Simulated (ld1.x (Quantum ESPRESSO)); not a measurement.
Results of a calculation; reference values are marked as such.
## Hardness and transferability of assorted potentials

Generated with ld1.x 7.5 (TM, RRKJ, ultrasoft, PAW), atompaw 4.2 or ONCVPSP 4.0.1. The cutoff is in Ry: for ld1.x and atompaw files where the sum of valence levels is converged to 10 mRy in a Bessel basis, for ONCV files where the hardest occupied wave has 1 mHa per electron of residual kinetic energy. The error is the largest all-electron minus pseudo excitation energy over each file’s own test configurations (ionisations up to +4, promotions, holes and added fractions of an electron), all of which were solved. The labels leave out finer settings (local radius, basis sizes, second energies), which also bear on the numbers. Spin-polarised tests are not counted. The rows are a selection from randomly drawn settings: files with unsolved tests, undetermined cutoffs or missed reference levels are left out.

A true bound ghost makes a file unfit for plane-wave use even where its test errors are small: the radial tests pick states by their node count and pass the ghost by.

```csv
element,potential,cutoff (Ry),largest error (meV),bound ghosts
N,"TM semilocal, PBE, scalar-relativistic, rc 0.95/1.05 (sp), local p, core correction yes, reference 2s2 2p2.5",90,+362,none
Ca,"PAW, LDA (PZ), scalar-relativistic, rc 1.75/2.15/2.30 (spd), local smoothed, core correction yes, reference 3s2 3p6 3d0 4s1.75 4p0.25",21,-11,none
Hf,"TM semilocal, PBE, scalar-relativistic, rc 2.20/1.20/2.15 (spd), local d, core correction no, reference 5p6 5d2 6s2 6p0",100,+67,none
Ta,"TM, PBEsol, scalar-relativistic, rc 2.25/3.70/2.00 (spd), local smoothed, core correction yes, reference 5d3 6s1.75 6p0.25",30,-87,none
Tl,"TM, PBE, scalar-relativistic, rc 1.85/2.05/1.60 (spd), local s, core correction no, reference 5d10 6s2 6p1",50,-93,none
Po,"TM, PBEsol, fully relativistic, rc 1.65/2.35/1.30 (spd), local s, core correction yes, reference 5d10 6s2 6p4",90,-238,none
Fr,"TM, LDA (PZ), scalar-relativistic, rc 3.35/4.15/4.20 (spd), local smoothed, core correction yes, reference 6d0 7s1 7p0",6,-18,"s, p"
```

Fill in the row for Ta: TM semilocal, LDA (PZ), scalar-relativistic, rc 2.45/2.60/2.45 (spd), local p, core correction yes, reference 5d3 6s1 6p0.

cutoff 25 Ry, largest error -765 meV, bound ghosts: none.

Cost: 8 timed runs behind this needed 0.51 to 2.2 s of wall time each (median 1.7 s), on one thread (processor not recorded).
